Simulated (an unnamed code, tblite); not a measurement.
Cost and result up the ladder for Au(tfac)(C3H6) (C₈H₁₀AuF₃O₂) (24 atoms). Charge 0, multiplicity 1. Geometry: PBE-D4/def2-SVP.

| atom | x (Å) | y (Å) | z (Å) |
| --- | --- | --- | --- |
| Au1 | -0.828 | 0.189 | 0.897 |
| O2 | -0.401 | 0.130 | -1.246 |
| C3 | 0.576 | -0.433 | -1.841 |
| C4 | 0.597 | -0.311 | -3.351 |
| C5 | 1.630 | -1.151 | -1.216 |
| C6 | 1.764 | -1.359 | 0.164 |
| C7 | 3.008 | -2.172 | 0.605 |
| F8 | 4.148 | -1.540 | 0.231 |
| F9 | 3.014 | -3.394 | 0.016 |
| F10 | 3.044 | -2.348 | 1.933 |
| O11 | 1.016 | -0.978 | 1.119 |
| H12 | -0.252 | 0.309 | -3.690 |
| H13 | 0.528 | -1.316 | -3.819 |
| H14 | 1.550 | 0.141 | -3.695 |
| H15 | 2.405 | -1.580 | -1.867 |
| C16 | -1.903 | 0.700 | 2.617 |
| C17 | -2.566 | 1.245 | 1.466 |
| C18 | -2.562 | 2.717 | 1.123 |
| H19 | -1.318 | 1.363 | 3.279 |
| H20 | -2.290 | -0.214 | 3.099 |
| H21 | -3.434 | 0.682 | 1.073 |
| H22 | -2.594 | 2.878 | 0.026 |
| H23 | -3.463 | 3.208 | 1.553 |
| H24 | -1.669 | 3.235 | 1.524 |

The unnamed code on 6 threads of Intel Xeon on a shared host; xTB runs through tblite. Times are rough, summed over both states, and most runs start from the orbitals of an earlier one. PBE0-D4/def2-SVP serves as the yardstick here, not as an exact answer. The other state is a doublet.

In the def2 sets Au takes a core potential; there is no spin–orbit coupling. The xTB rows come from tblite.

Raw xTB energies of ions are shifted by several eV.

```csv
level,functions,vertical IE (eV),difference from PBE0-D4/def2-SVP (eV)
GFN2-xTB,71,13.20,4.75
PBE0-D4/def2-SVP,264,8.45,0.00
GFN1-xTB,81,13.96,5.51
PBE-D4/def2-SVP,264,8.24,-0.21
```

(1) Estimate how long each takes.

Results:

(1) PBE-D4/def2-SVP 27 s; PBE0-D4/def2-SVP 55 s. On shared hardware such times vary by a factor of up to 3.

Wall time of the runs with 24 atoms in the input: PBE-D4/def2-SVP single point in the unnamed code (2 runs), 8 to 19 s each on 6 threads; PBE0-D4/def2-SVP single point in the unnamed code (2 runs), 14 to 41 s each on 6 threads. They ran on Intel Xeon at 2.5 GHz. The times give a sense of scale, and aren't a controlled comparison. The machines were shared, so the times are rough. The unnamed code was a development build.
